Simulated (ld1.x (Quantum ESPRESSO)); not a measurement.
## Pseudopotential generation for Ac (Z = 89): ultrasoft, LDA (PZ), scalar-relativistic.

* Element: Ac (Z = 89)
* Generator: ld1.x (Quantum ESPRESSO) 7.5
* Type: ultrasoft
* Functional: LDA (PZ)
* Relativity: scalar-relativistic
* Frozen core: [Xe] 4f14
* Valence charge: 21
* Reference configuration: 5d10 6s2 6p6 6d1 7s2 7p0
* Partial waves: 6s (bound): rcut 2.90, rcutus 3.15 bohr; 7s (bound): rcut 2.90, rcutus 3.15 bohr; 6p (bound): rcut 2.55, rcutus 3.05 bohr; 7p (bound, empty): rcut 2.55, rcutus 3.05 bohr; 5d (bound): rcut 1.25, rcutus 1.35 bohr; 6d (bound): rcut 1.25, rcutus 1.35 bohr; 5f channel at 0.35 Ry: rcut 2.45, rcutus 2.85 bohr; 5f channel at 2.05 Ry: rcut 2.45, rcutus 2.85 bohr
* Local potential: all-electron potential smoothed inside 1.80 bohr (lloc = -1)
* Core correction: none
* Augmentation charge: PSQ, radius 1.10 bohr

**Question.** Does the generator finish with these settings?

**Answer.** No. ld1.x (Quantum ESPRESSO) 7.5 stopped with "chargeps: negative rho": the spherical valence density built from the smooth waves and the augmentation charge turned negative at some radius.

The run behind this lasted 0.23 s of wall time on one thread (processor not recorded).
